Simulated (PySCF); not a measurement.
PySCF 2.14 output of an unrestricted PBE0 calculation on a single atom or ion in x2c-TZVPPall with one added diffuse shell each of s, p, d, f type (12s8p7d4f, 99 functions), with the spin-free X2C one-electron Hamiltonian (Gaussian nucleus):

```
SCF conv_tol = 1e-09
number electrons alpha = 44  beta = 40
    C. Adamo and V. Barone.,  J. Chem. Phys. 110, 6158 (1999)
    M. Ernzerhof and G. E. Scuseria.,  J. Chem. Phys. 110, 5029 (1999)
cycle= 1 E= -23560.7418463682  delta_E= -0.0158  |g|= 0.0851  |ddm|= 1.04
cycle= 2 E= -23560.7420796205  delta_E= -0.000233  |g|= 0.0354  |ddm|= 0.0592
cycle= 3 E= -23560.7421404046  delta_E= -6.08e-05  |g|= 0.0052  |ddm|= 0.0215
cycle= 4 E= -23560.7421435205  delta_E= -3.12e-06  |g|= 0.000154  |ddm|= 0.0109
cycle= 5 E= -23560.7421435272  delta_E= -6.72e-09  |g|= 8.69e-06  |ddm|= 0.000575
cycle= 6 E= -23560.7421435272  delta_E= -7.28e-12  |g|= 7.76e-07  |ddm|= 0.000164
converged SCF energy = -23560.7421435272  <S^2> = 6.0011294  2S+1 = 5.0004518
```

The run itself started from symmetry-adapted Hartree-Fock orbitals and held the occupation by maximum overlap, on a logarithmic radial grid, so the iterations belong to that start.

Problem. Which element, charge and spin multiplicity is this?

Solution. Rn²⁺ (radon, charge +2), multiplicity 5; the state was [Xe] 4f14 5d10 6s2 6p3 7s1, high-spin 5S determinant (an excited configuration).

Spin-orbit coupling, which splits the p, d and f shells strongly at this Z, is absent. Spin-orbit coupling is strong in this species (close to jj coupling), so the high-spin LS determinant is a model state, not a physical level. The outer electron is Rydberg-like, and this basis confines it to a smaller radius and binds it less than a complete one would.
